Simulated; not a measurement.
```yaml
crystal:
  periodic: [false, false, false]
  atoms:
    - {symbol: Si, position_ang: [-1.729299, 2.884169, -1.509504]}
    - {symbol: B, position_ang: [0.001712, -0.019790, 0.103741]}
    - {symbol: C, position_ang: [0.569470, -1.750026, 2.354161]}
    - {symbol: C, position_ang: [1.834943, -2.248012, -0.182331]}
    - {symbol: H, position_ang: [-3.338493, 1.908025, -3.606060]}
    - {symbol: H, position_ang: [-3.358414, 4.384208, 0.221776]}
    - {symbol: H, position_ang: [0.195048, 4.610816, -2.626088]}
    - {symbol: H, position_ang: [-0.871427, -3.065135, 2.995207]}
    - {symbol: H, position_ang: [1.727465, -1.040651, 3.894516]}
    - {symbol: H, position_ang: [1.246045, -3.897919, -1.253357]}
    - {symbol: H, position_ang: [3.846536, -1.873209, -0.353323]}
basis:
  gaussian: {orbitals: cc-pVTZ, fitting: {mean_field: cc-pVTZ-jkfit}}
hamiltonian: {xc: {name: B2GP-PLYP}}
accuracy: high
output: {forces: true}
```

```sh
$ dft run in.yaml --threads 2 --pin off --events-out ev --progress --plain --max-ram 4352MiB
```

Output, abridged:

```
Functional definition: B2GP-PLYP
568 factors; integrals over basis functions are off by at most 7.9e-1 eV
mean field evaluation 1: about -10678.6699 eV, gradient 3.5e1 eV
mean field evaluation 2: about -10678.6701 eV, gradient 3.5e1 eV
mean field evaluation 4: about -10678.1343 eV, gradient 4.3e1 eV
mean field evaluation 8: about -10687.5077 eV, gradient 8.3e-1 eV
mean field evaluation 16: about -10687.5157 eV, gradient 8.8e-3 eV
mean field evaluation 32: about -10687.5157 eV, gradient 9.0e-7 eV
mean field -10687.51574652 eV, -392.7589594261 hartree, gradient 4.5e-8 eV, S^2 0.000000; 2 other end points of the search recorded, 0 dependent functions left out; unrestricted orbitals would lower it
8 core orbitals not correlated: weight in the atoms' cores, before any rotation towards them, 1.000 or more for the frozen orbitals, at most 0.000 for the correlated occupied ones
reference -10687.51578344 eV, -392.7589607829 hartree; 11, 11 occupied and 203, 203 virtual orbitals, 568 factors
second order -22.44071853 eV of doubles, -0.00000000 eV of singles
Total energy: -10695.59444211 eV, -393.0558460131 hartree
Atom 0 at    -1.729299     2.884169    -1.509504 Å, force    -0.478745     0.836629    -0.622852 eV/Å
Atom 1 at     0.001712    -0.019790     0.103741 Å, force     0.244903    -0.410513     0.203586 eV/Å
Atom 2 at     0.569470    -1.750026     2.354161 Å, force    -0.133146    -0.494816     1.499733 eV/Å
Atom 3 at     1.834943    -2.248012    -0.182331 Å, force     1.013788    -0.933767    -0.827540 eV/Å
Atom 4 at    -3.338493     1.908025    -3.606060 Å, force     0.990321     0.611225     1.294904 eV/Å
Atom 5 at    -3.358414     4.384208     0.221776 Å, force     1.008312    -0.928309    -1.069978 eV/Å
Atom 6 at     0.195048     4.610816    -2.626088 Å, force    -1.195190    -1.061896     0.689981 eV/Å
Atom 7 at    -0.871427    -3.065135     2.995207 Å, force     2.128729     1.948294    -0.629021 eV/Å
Atom 8 at     1.727465    -1.040651     3.894516 Å, force    -1.842852    -1.145784    -2.003314 eV/Å
Atom 9 at     1.246045    -3.897919    -1.253357 Å, force     1.124635     2.341044     1.421905 eV/Å
Atom 10 at     3.846536    -1.873209    -0.353323 Å, force    -2.860753    -0.762107     0.042596 eV/Å
Dipole moment:     0.220460    -0.372794     0.243728 e Å
```

In this input the coordinates are in bohr but typed as ångström. The calculation finished and met its thresholds. The result belongs to that input, not to the molecule as meant.
